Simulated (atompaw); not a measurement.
## Building the PAW (atompaw) potential for cadmium (PBE, scalar-relativistic).

cadmium (Cd), PAW, made with atompaw 4.2.0.5 (PBE, scalar-relativistic). Core [Ar] 3d10, reference 4s2 4p6 4d10 5s2 5p0. Waves: 4s (bound): rc 1.40 bohr; 5s (bound): rc 1.75 bohr; 4p (bound): rc 1.55 bohr; 5p (bound, empty): rc 1.75 bohr; 4d (bound): rc 1.75 bohr; 4d channel at -0.15 Ry: rc 1.75 bohr. Local part: bessel scheme, radius 1.25 bohr. Core correction: smooth core density matched at 1.20 bohr. Augmentation charge: sinc compensation charge, radius 1.70 bohr; PAW radius 1.75 bohr; waves and projectors: custom rrkj gramschmidtortho.

(1) Is a potential produced?

## Answers

(1) No. atompaw 4.2.0.5 stopped with "atompaw: The overlap operator has at least one negative eigenvalue!": the overlap operator built from these waves and projectors is not positive definite.

The atompaw run behind this lasted 3.7 s of wall time on one thread (processor not recorded).
